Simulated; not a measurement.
Reaction (atomization): `C=NB(F)F` → B• + C• + 2 F• + 2 H• + N•

Isolated molecules relaxed with PBE0-D4/def2-TZVP; ΔE leaves out vibrations. CCSD(T)/CBS is the MP2 limit (def2-TZVPP, def2-QZVPP) plus CCSD(T) − MP2 in def2-TZVPP, frozen cores. This one scheme is used for every species, atoms too. Functionals use def2-TZVPP. B3LYP here is the variant with VWN-RPA as its local correlation; programs differ in this. Open shells (•) are unrestricted, without spin–orbit coupling. Spin–orbit coupling would lower the free atoms: a little for B, C, F. Each species was taken in one conformer, which may not be the lowest.

`C=NB(F)F`:

Z-matrix (Å, degrees):
```
C
N 1 1.246
H 1 1.097 2 123.4
H 1 1.094 2 120.5 3 -180.0
B 2 1.401 1 142.5 3 -0.0
F 5 1.325 2 121.0 1 93.0
F 5 1.325 2 121.0 1 -93.0
```

| level | ΔE (kJ/mol) | difference from CCSD(T)/CBS |
| --- | --- | --- |
| LDA (SPW92) | 3665.5 | 539.0 |
| B3LYP-D4 | 3151.7 | 25.2 |
| ωB97X-V | 3140.2 | 13.7 |
| r2SCAN | 3150.2 | 23.7 |
| r2SCANh | 3116.6 | -9.9 |
| r2SCAN0 | 3068.1 | -58.4 |
| MP2/def2-SVP | 3094.7 | -31.8 |
| CCSD/def2-SVP | 2953.1 | -173.4 |
| CCSD/def2-TZVPP | 2984.7 | -141.8 |
| HF/def2-QZVPP | 2276.1 | -850.4 |
| CCSD(T)/CBS | 3126.5 | 0 |

Largest T1 diagnostic among the species: 0.014.

From r2SCAN to r2SCAN0 (25 % exact exchange), in def2-TZVPP and without D4, ΔE moves by −82.2 kJ/mol: exact exchange takes away binding that semilocal exchange gives to molecules. Leaving LDA and LC-ωPBE aside and taking each functional with its dispersion term where it has one, the values, not all of them listed here, spread over 241.5 kJ/mol, from BHLYP-D4 to PBE-D4. LDA lies +418.3 kJ/mol from PBE without D4, its usual overbinding. In def2-TZVPP, CCSD(T) changes the Hartree–Fock value by +772.0 kJ/mol (the triples alone add +57.7 kJ/mol) and MP2 changes it by +888.7 kJ/mol; breaking electron pairs costs correlation energy, which Hartree–Fock lacks.

For atomizations the MP2-based limit and the directly extrapolated one differ by several kJ/mol either way, and by 10 to 25 for some Ge, Se and Sn compounds, so smaller differences from it don't rank the levels.

Wall times of runs on species here (7 atoms): PBE-D4/def2-TZVPP single point, 1.9 s; BHLYP-D4/def2-TZVPP single point, 2.1 s; B3LYP-D4/def2-TZVPP single point, 2.7 s; wB97X-V/def2-TZVPP single point, 6.5 s; PBE0-D4/def2-TZVP relaxation, 28 s; PBE0-D4/def2-TZVP vibrational analysis, 74 s. They ran on 2 threads of Arm Neoverse V2. The hosts were shared with other jobs. The program was a development build.
